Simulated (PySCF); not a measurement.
Nuclear quadrupole coupling in `CC1=C2[SiH2]O[SiH2][C@H]2CC1`

C6H12OSi2.
SMILES with atom numbers: `[CH3:1][C:2]1=[C:3]2[SiH2:4][O:5][SiH2:6][C@H:7]2[CH2:8][CH2:9]1` (hydrogens: H10, H11, H12 on C1; H13, H14 on Si4; H15, H16 on Si6; H17 on C7; H18, H19 on C8; H20, H21 on C9)

Cartesian coordinates in Å at the GFN2-xTB level; atoms count from 1:
```
atom  x, y, z in Å
C1     2.205    1.168   -0.791
C2     1.197    0.235   -0.218
C3    -0.025    0.528    0.222
Si4   -1.175    1.996    0.079
O5    -2.584    1.138    0.118
Si6   -2.569   -0.486    0.306
C7    -0.725   -0.716    0.745
C8     0.118   -1.860    0.166
C9     1.505   -1.234   -0.048
H10    3.112    1.162   -0.186
H11    1.809    2.180   -0.827
H12    2.480    0.858   -1.800
H13   -1.149    2.677   -1.212
H14   -1.204    2.890    1.234
H15   -3.480   -0.778    1.406
H16   -2.929   -1.088   -0.974
H17   -0.622   -0.718    1.839
H18    0.148   -2.730    0.822
H19   -0.291   -2.175   -0.796
H20    2.026   -1.649   -0.913
H21    2.146   -1.380    0.828
```

Field gradients from the PBE0/pcSseg-1 density (PySCF, non-relativistic), principal values in atomic units, ordered |Vxx| ≤ |Vyy| ≤ |Vzz|:

```tsv
atom	Vxx	Vyy	Vzz
O5	-0.3471	-0.6186	0.9657
```

Question: Find the asymmetry η = (Vxx − Vyy)/Vzz and the couplings χ = eQV/h (234.96 MHz × Q in barn × V in au), with Q(17O) = −0.0256 b.

Answer: 
```tsv
atom	environment	nucleus	η	χzz (MHz)	χxx (MHz)	χyy (MHz)
O5	siloxane oxygen	17O	0.28	-5.81	2.09	3.72
```

The tensor is traceless: Vxx + Vyy + Vzz = 0.

Question: What is Vzz at O5 in SI units (1 au = 9.71736 × 10²¹ V/m²)?

Answer: 0.9657 au = 9.384 × 10²¹ V/m².

Question: And the gradient at the other heavy atoms, for which no coupling is worked out here?

Answer: 
```csv
atom,environment,Vzz (au),η
C1,allylic carbon,0.043,0.55
C2,fully substituted alkene carbon,0.331,0.53
C3,fully substituted alkene carbon,0.231,0.99
Si4,oxygen-bound silicon,0.605,0.14
Si6,oxygen-bound silicon,0.513,0.27
C7,sp3 carbon bound to silicon,-0.115,0.88
C8,ring CH2 carbon,0.093,0.67
C9,allylic carbon,0.056,0.33
```

Question: What couplings would deuterons (Q(2H) = 0.00286 b) have in place of the hydrogens, at this geometry?

Answer: 
```tsv
atom	bonded to	bond length (Å)	Vzz (au)	η	χzz (kHz)
H10	C1	1.091	0.3094	0.02	208
H11	C1	1.087	0.3157	0.03	212
H12	C1	1.090	0.3096	0.02	208
H13	Si4	1.459	0.1635	0.01	110
H14	Si4	1.461	0.1623	0.01	109
H15	Si6	1.457	0.1648	0.01	111
H16	Si6	1.460	0.1630	0.01	110
H17	C7	1.098	0.2991	0.04	201
H18	C8	1.090	0.3103	0.01	209
H19	C8	1.092	0.3034	0.02	204
H20	C9	1.091	0.3074	0.02	207
H21	C9	1.095	0.3014	0.02	203
```

The structure is a single GFN2-xTB conformer in the gas phase; no vibrational or solvent corrections. GFN2-xTB bond lengths can be off by several hundredths of an ångström, more for odd bonds, and the gradients follow them. With so small a basis the couplings can be 20 % off.

The run behind these numbers computed NMR shieldings as well. Hardware: an Intel Xeon at 2.50 GHz with one thread, no GPU, on a shared host. Cost: 2.6 min wall, 2.3 min CPU, 1.0 GiB resident at most.
